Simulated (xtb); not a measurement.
Input for xtb:
```
$ xtb mol.xyz --gfn 2 --uhf 1 --opt --json

# file mol.xyz
7

O     -0.84317475    -0.87603590    -0.91455838
Si    -0.16941596    -0.08038194     0.34291190
O     -0.28508537     1.51773913    -0.03316397
O      1.37066024    -0.57947772     0.49097699
H     -1.58178239    -0.47345656    -1.36288875
H      0.23413609     2.15205276     0.45211068
H      1.78026866    -1.05105329    -0.23602572
```

Give the dipole moment at the level GFN2-xTB in xtb.

1.23 D

Predict the total energy at the end of the optimisation from GFN2-xTB.

-15.5229 Eh
